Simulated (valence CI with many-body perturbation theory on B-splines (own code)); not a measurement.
Bh101+: calculated level list

Computed by valence CI with perturbative core correlation (CI+MBPT): four valence electrons over a frozen Dirac-Fock core [He], radial functions for each j: 11 s, 11 p, 10 d, 8 f, 5 g, 2 h, with the one-electron correlation potential Σ1, the two-electron term Σ2, the three-electron term Σ3, Breit, model QED; selected CI, second order for the rest, scaled by the run's own slope (own B-spline code, finite nucleus).

No measured spectrum was set against this ion. As an estimate, large intervals hold to a few tenths of a per cent, small ones and those within an open d or f shell to about a per cent. Among the levels kept, up to 1400 cm⁻¹ of a level comes from second order outside the variational space, and about a tenth of that is noise between levels of different J, which matters for small intervals.

Levels 46 to 90 of 117, with energies above the lowest level, (2s^2 2p1/2^2) J=0. "Leading %" is the weight of the configuration and term that name the level; weights of strongly mixed levels are sums over their largest components and can fall short. In the jj column 3d3/2^4 stands for four electrons in 3d with j = 3/2.

| No. | Configuration | Term | J | E (eV) | Leading % | g | Second component | Leading jj |
| --- | --- | --- | --- | --- | --- | --- | --- | --- |
| 46 | 2s2 2p 3p | 3P | 1 | 35696 | 49 | 1.407 | 28 % 2s2 2p 3p 3S | 2s^2 2p3/2 3p1/2 (96 %) |
| 47 | 2s2 2p 4p | 3P | 0 | 35723 | 67 |  | 33 % 2s2 2p 4p 1S | 2s^2 2p1/2 4p1/2 (100 %) |
| 48 | 2s 2p2 3s | 5P | 2 | 35863 | 83 | 1.675 | 8 % 2s 2p2 3s 3P | 2s 2p1/2 2p3/2 3s (99 %) |
| 49 | 2s 2p2 3s | 3D | 3 | 35898 | 66 | 1.359 | 34 % 2s 2p2 3s 5P | 2s 2p1/2 2p3/2 3s (100 %) |
| 50 | 2s 2p2 3s | 3P | 1 | 35916 | 61 | 1.499 | 22 % 2s 2p2 3s 5P | 2s 2p1/2 2p3/2 3s (98 %) |
| 51 | 2s 2p2 3s | 3D | 2 | 35951 | 38 | 1.147 | 37 % 2s 2p2 3s 3P | 2s 2p1/2 2p3/2 3s (100 %) |
| 52 | 2s 2p2 3p | 5P° | 1 | 36021 | 39 | 1.808 | 30 % 2s 2p2 3p 5D° | 2s 2p1/2 2p3/2 3p1/2 (100 %) |
| 53 | 2s 2p2 3p | 5D° | 2 | 36030 | 44 | 1.269 | 26 % 2s 2p2 3p 3D° | 2s 2p1/2 2p3/2 3p1/2 (100 %) |
| 54 | 2s 2p2 3p | 3D° | 3 | 36053 | 32 | 1.137 | 29 % 2s 2p2 3p 3F° | 2s 2p1/2 2p3/2 3p1/2 (100 %) |
| 55 | 2s 2p2 3s | 3D | 1 | 36054 | 50 | 0.738 | 43 % 2s 2p2 3s 1P | 2s 2p1/2 2p3/2 3s (100 %) |
| 56 | 2s 2p2 3s | 3P | 0 | 36058 | 100 |  |  | 2s 2p1/2 2p3/2 3s (100 %) |
| 57 | 2s 2p2 3s | 1D | 2 | 36075 | 41 | 1.146 | 35 % 2s 2p2 3s 3P | 2s 2p1/2 2p3/2 3s (99 %) |
| 58 | 2s 2p2 3s | 3P | 1 | 36079 | 76 | 1.522 | 14 % 2s 2p2 3s 5P | 2s 2p1/2 2p3/2 3s (100 %) |
| 59 | 2s 2p2 4s | 5P | 1 | 36150 | 38 | 1.936 | 33 % 2s 2p2 4s 3S | 2s 2p1/2^2 4s (100 %) |
| 60 | 2s 2p2 3p | 3P° | 2 | 36154 | 44 | 1.374 | 15 % 2s 2p2 3p 1D° | 2s 2p1/2 2p3/2 3p1/2 (99 %) |
| 61 | 2s 2p2 4s | 3P | 0 | 36172 | 67 |  | 33 % 2s 2p2 4s 1S | 2s 2p1/2^2 4s (100 %) |
| 62 | 2s 2p2 3p | 3F° | 2 | 36197 | 43 | 0.883 | 21 % 2s 2p2 3p 1D° | 2s 2p1/2 2p3/2 3p1/2 (100 %) |
| 63 | 2s 2p2 3p | 3D° | 1 | 36198 | 58 | 0.852 | 16 % 2s 2p2 3p 3P° | 2s 2p1/2 2p3/2 3p1/2 (100 %) |
| 64 | 2s 2p2 3p | 3P° | 0 | 36200 | 50 |  | 27 % 2s 2p2 3p 5D° | 2s 2p1/2 2p3/2 3p1/2 (100 %) |
| 65 | 2s 2p2 4p | 3P° | 0 | 36213 | 55 |  | 38 % 2s 2p2 4p 5D° | 2s 2p1/2^2 4p1/2 (100 %) |
| 66 | 2s 2p2 4p | 3P° | 1 | 36214 | 33 | 1.269 | 19 % 2s 2p2 4p 5D° | 2s 2p1/2^2 4p1/2 (100 %) |
| 67 | 2s 2p2 3p | 1P° | 1 | 36308 | 29 | 1.097 | 19 % 2s 2p2 3p 3D° | 2s 2p1/2 2p3/2 3p1/2 (99 %) |
| 68 | 2p4 | 3P | 0 | 36406 | 66 |  | 34 % 2p4 1S | 2p3/2^4 (100 %) |
| 69 | 2p3 3s | 3P° | 2 | 36597 | 49 | 1.432 | 22 % 2p3 3s 5S° | 2p1/2^2 2p3/2 3s (99 %) |
| 70 | 2p3 3s | 1P° | 1 | 36614 | 33 | 1.084 | 27 % 2p3 3s 3D° | 2p1/2^2 2p3/2 3s (98 %) |
| 71 | 2p3 3p | 3D | 2 | 36739 | 26 | 1.098 | 20 % 2p3 3p 3F | 2p1/2^2 2p3/2 3p1/2 (98 %) |
| 72 | 2p3 3p | 3P | 1 | 36742 | 33 | 1.417 | 19 % 2p3 3p 5P | 2p1/2^2 2p3/2 3p1/2 (98 %) |
| 73 | 2s2 2p 4p | 3P | 1 | 36770 | 50 | 1.508 | 30 % 2s2 2p 4p 3S | 2s^2 2p1/2 4p3/2 (100 %) |
| 74 | 2s2 2p 4p | 3D | 2 | 36772 | 50 | 1.121 | 33 % 2s2 2p 4p 1D | 2s^2 2p1/2 4p3/2 (100 %) |
| 75 | 2s2 2p 4d | 3F° | 2 | 36810 | 75 | 0.720 | 20 % 2s2 2p 4d 1D° | 2s^2 2p1/2 4d3/2 (100 %) |
| 76 | 2s2 2p 4d | 3D° | 1 | 36821 | 50 | 0.840 | 33 % 2s2 2p 4d 1P° | 2s^2 2p1/2 4d3/2 (100 %) |
| 77 | 2s2 2p 4d | 3P° | 2 | 37051 | 48 | 1.289 | 36 % 2s2 2p 4d 3D° | 2s^2 2p1/2 4d5/2 (100 %) |
| 78 | 2s2 2p 4d | 3F° | 3 | 37051 | 44 | 1.075 | 33 % 2s2 2p 4d 1F° | 2s^2 2p1/2 4d5/2 (100 %) |
| 79 | 2s2 2p 4f | 3G | 3 | 37068 | 74 | 0.789 | 19 % 2s2 2p 4f 1F | 2s^2 2p1/2 4f5/2 (100 %) |
| 80 | 2s2 2p 4f | 3F | 2 | 37069 | 44 | 0.888 | 33 % 2s2 2p 4f 1D | 2s^2 2p1/2 4f5/2 (100 %) |
| 81 | 2s2 2p 4f | 3G | 4 | 37176 | 42 | 1.052 | 33 % 2s2 2p 4f 1G | 2s^2 2p1/2 4f7/2 (100 %) |
| 82 | 2s2 2p 4f | 3D | 3 | 37176 | 54 | 1.199 | 30 % 2s2 2p 4f 3F | 2s^2 2p1/2 4f7/2 (100 %) |
| 83 | 2s 2p2 4p | 3P° | 2 | 37287 | 38 | 1.461 | 17 % 2s 2p2 4p 5P° | 2s 2p1/2^2 4p3/2 (100 %) |
| 84 | 2s 2p2 4p | 3D° | 1 | 37292 | 28 | 1.167 | 22 % 2s 2p2 4p 1P° | 2s 2p1/2^2 4p3/2 (100 %) |
| 85 | 2s 2p2 4d | 3D | 1 | 37327 | 49 | 0.500 | 32 % 2s 2p2 4d 5F | 2s 2p1/2^2 4d3/2 (100 %) |
| 86 | 2s 2p2 4d | 3D | 2 | 37328 | 30 | 1.063 | 16 % 2s 2p2 4d 3F | 2s 2p1/2^2 4d3/2 (100 %) |
| 87 | 2s 2p2 4d | 3D | 3 | 37563 | 40 | 1.302 | 15 % 2s 2p2 4d 5D | 2s 2p1/2^2 4d5/2 (100 %) |
| 88 | 2s 2p2 4d | 3D | 2 | 37572 | 27 | 1.059 | 23 % 2s 2p2 4d 3F | 2s 2p1/2^2 4d5/2 (100 %) |
| 89 | 2s 2p2 4f | 3F° | 3 | 37580 | 29 | 1.016 | 16 % 2s 2p2 4f 3G° | 2s 2p1/2^2 4f5/2 (100 %) |
| 90 | 2s 2p2 4f | 3F° | 2 | 37582 | 48 | 0.662 | 29 % 2s 2p2 4f 5G° | 2s 2p1/2^2 4f5/2 (100 %) |

Time and hardware: the run behind this took 98 s on one thread of Arm Neoverse V1. The host was shared with other jobs, which can slow a run.
